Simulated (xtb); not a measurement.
xtb input (GFN2-xTB) for PbBr2 in its triplet state, an excited state (the ground state is a closed-shell singlet):

```bash
xtb mol.xyz --gfn 2 --ohess tight --chrg 0 --uhf 2
```
mol.xyz:
```
3

Pb    -0.03518239     0.03775345     1.06922405
Br     1.12904323    -1.63057591    -0.57968866
Br    -1.13373462     1.67382969    -0.54216673
```

Output:

```
-----------------------------------------------------------
     |                   =====================                   |
     |                           x T B                           |
     |                   =====================                   |
     |                         S. Grimme                         |
     |          Mulliken Center for Theoretical Chemistry        |
     |                    University of Bonn                     |
      -----------------------------------------------------------

   xtb is free software: you can redistribute it and/or modify it under
   the terms of the GNU Lesser General Public License as published by
   the Free Software Foundation, either version 3 of the License, or
   (at your option) any later version.

   xtb is distributed in the hope that it will be useful,
   but WITHOUT ANY WARRANTY; without even the implied warranty of
   MERCHANTABILITY or FITNESS FOR A PARTICULAR PURPOSE.  See the
   GNU Lesser General Public License for more details.

   Cite this work as:
   * C. Bannwarth, E. Caldeweyher, S. Ehlert, A. Hansen, P. Pracht,
     J. Seibert, S. Spicher, S. Grimme, WIREs Comput. Mol. Sci., 2020, 11,
     e01493. DOI: 10.1002/wcms.1493

   for GFN2-xTB:
   * C. Bannwarth, S. Ehlert and S. Grimme., J. Chem. Theory Comput., 2019,
     15, 1652-1671. DOI: 10.1021/acs.jctc.8b01176
   for GFN1-xTB:
   * S. Grimme, C. Bannwarth, P. Shushkov, J. Chem. Theory Comput., 2017,
     13, 1989-2009. DOI: 10.1021/acs.jctc.7b00118
   for GFN0-xTB:
   * P. Pracht, E. Caldeweyher, S. Ehlert, S. Grimme, ChemRxiv, 2019, preprint.
     DOI: 10.26434/chemrxiv.8326202.v1
   for GFN-FF:
   * S. Spicher and S. Grimme, Angew. Chem. Int. Ed., 2020, 59, 15665-15673.
     DOI: 10.1002/anie.202004239

   for ALPB and GBSA implicit solvation:
   * S. Ehlert, M. Stahn, S. Spicher, S. Grimme, J. Chem. Theory Comput.,
     2021, 17, 4250-4261. DOI: 10.1021/acs.jctc.1c00471

   for ddCOSMO and CPCM-X implicit solvation:
   * M. Stahn, S. Ehlert, S. Grimme, J. Phys. Chem. A,
     2023, XX, XXXX-XXXX. DOI: 10.1021/acs.jpca.3c04382

   for DFT-D4:
   * E. Caldeweyher, C. Bannwarth and S. Grimme, J. Chem. Phys., 2017,
     147, 034112. DOI: 10.1063/1.4993215
   * E. Caldeweyher, S. Ehlert, A. Hansen, H. Neugebauer, S. Spicher,
     C. Bannwarth and S. Grimme, J. Chem. Phys., 2019, 150, 154122.
     DOI: 10.1063/1.5090222
   * E. Caldeweyher, J.-M. Mewes, S. Ehlert and S. Grimme, Phys. Chem. Chem. Phys.
     2020, 22, 8499-8512. DOI: 10.1039/D0CP00502A

   for sTDA-xTB:
   * S. Grimme and C. Bannwarth, J. Chem. Phys., 2016, 145, 054103.
     DOI: 10.1063/1.4959605

   in the mass-spec context:
   * V. Asgeirsson, C. Bauer and S. Grimme, Chem. Sci., 2017, 8, 4879.
[...]
     2  35 Br   0.604 --     1 Pb   0.515
     3  35 Br   0.604 --     1 Pb   0.515
 ---------------------------------------------------------------------------

Topologies differ in total number of bonds
Writing topology from bond orders to xtbtopo.mol

molecular dipole:
                 x           y           z       tot (Debye)
 q only:       -0.011      -0.014       1.517
   full:       -0.015      -0.020       2.136       5.429
molecular quadrupole (traceless):
                xx          xy          yy          xz          yz          zz
 q only:       -0.736       4.381      -4.138      -0.057       0.063       4.873
  q+dip:       -0.622       7.762      -6.648      -0.065       0.088       7.270
   full:       -2.508       5.127      -6.489      -0.114       0.055       8.997

           -------------------------------------------------
          |                Geometry Summary                 |
           -------------------------------------------------

      molecular mass/u    :      367.0239636
   center of mass at/Å    :       -0.0164179       0.0228710       0.4280055
  moments of inertia/u·Å² :        0.3349656E+03   0.6732029E+03   0.1008168E+04
rotational constants/cm⁻¹ :        0.5032646E-01   0.2504094E-01   0.1672105E-01

           -------------------------------------------------
          |               Frequency Printout                |
           -------------------------------------------------
 projected vibrational frequencies (cm⁻¹)
eigval :       -0.00    -0.00    -0.00     0.00     0.00     0.00
eigval :       31.90   126.74   148.44
 reduced masses (amu)
   1:121.49   2:104.83   3:156.93   4:186.57   5: 88.70   6:110.40   7:100.08   8:116.92
   9:115.16
 IR intensities (km·mol⁻¹)
   1:  0.50   2:  0.32   3:  0.12   4:  0.89   5:  2.15   6:  0.78   7:  1.25   8:  5.76
   9:  0.48
 Raman intensities (Ä⁴*amu⁻¹)
   1:  0.00   2:  0.00   3:  0.00   4:  0.00   5:  0.00   6:  0.00   7:  0.00   8:  0.00
   9:  0.00
 output can be read by thermo (or use thermo option).
 writing <g98.out> molden fake output.
 recommended (thermochemical) frequency scaling factor: 1.0
           -------------------------------------------------
          |             Thermodynamic Functions             |
           -------------------------------------------------

c2v symmetry found (for desy threshold:  0.10E+00) used in thermo

          ...................................................
          :                      SETUP                      :
          :.................................................:
          :  # frequencies                           3      :
          :  # imaginary freq.                       0      :
          :  linear?                             false      :
          :  only rotor calc.                    false      :
          :  symmetry                              c2v      :
          :  rotational number                       2      :
          :  scaling factor                  1.0000000      :
          :  rotor cutoff                   50.0000000 cm⁻¹ :
          :  imag. cutoff                  -20.0000000 cm⁻¹ :
          :.................................................:

    mode    ω/cm⁻¹     T·S(HO)/kcal·mol⁻¹    T·S(FR)/kcal·mol⁻¹   T·S(vib)
   ------------------------------------------------------------------------
       1     31.90    -1.70167 ( 14.22%)    -1.18943 ( 85.78%)    -1.26226
       2    126.74    -0.89295 ( 97.63%)    -0.78096 (  2.37%)    -0.89031
Note: The following floating-point exceptions are signalling: IEEE_UNDERFLOW_FLAG IEEE_DENORMAL
normal termination of xtb
       3    148.44    -0.80267 ( 98.73%)    -0.73415 (  1.27%)    -0.80180
   ------------------------------------------------------------------------

   temp. (K)  partition function   enthalpy   heat capacity  entropy
                                   cal/mol     cal/K/mol   cal/K/mol   J/K/mol
 298.15  VIB   30.0                 1383.151      4.932      9.909
         ROT  0.576E+06              888.752      2.981     29.339
         INT  0.172E+08             2271.903      7.912     39.249
         TR   0.680E+28             1481.254      4.968     43.574
         TOT                        3753.1573    12.8806    82.8226   346.5298

       T/K    H(0)-H(T)+PV         H(T)/Eh          T*S/Eh         G(T)/Eh
   ------------------------------------------------------------------------
    298.15    0.598104E-02    0.668060E-02    0.393517E-01   -0.326711E-01
   ------------------------------------------------------------------------

         :::::::::::::::::::::::::::::::::::::::::::::::::::::
         ::                  THERMODYNAMIC                  ::
         :::::::::::::::::::::::::::::::::::::::::::::::::::::
         :: total free energy         -10.525659813291 Eh   ::
         ::.................................................::
         :: total energy              -10.492988725480 Eh   ::
         :: zero point energy           0.000699566781 Eh   ::
         :: G(RRHO) w/o ZPVE           -0.033370654592 Eh   ::
         :: G(RRHO) contrib.           -0.032671087811 Eh   ::
         :::::::::::::::::::::::::::::::::::::::::::::::::::::

optimized geometry written to: xtbopt.xyz

           -------------------------------------------------
          | TOTAL ENERGY              -10.492988725480 Eh   |
          | TOTAL ENTHALPY            -10.486308121798 Eh   |
          | TOTAL FREE ENERGY         -10.525659813291 Eh   |
          | GRADIENT NORM               0.000013311128 Eh/α |
          | HOMO-LUMO GAP               3.098162417220 eV   |
           -------------------------------------------------

------------------------------------------------------------------------
------------------------------------------------------------------------
 total:
 SCF:
 ANC optimizer:
 analytical hessian:
```
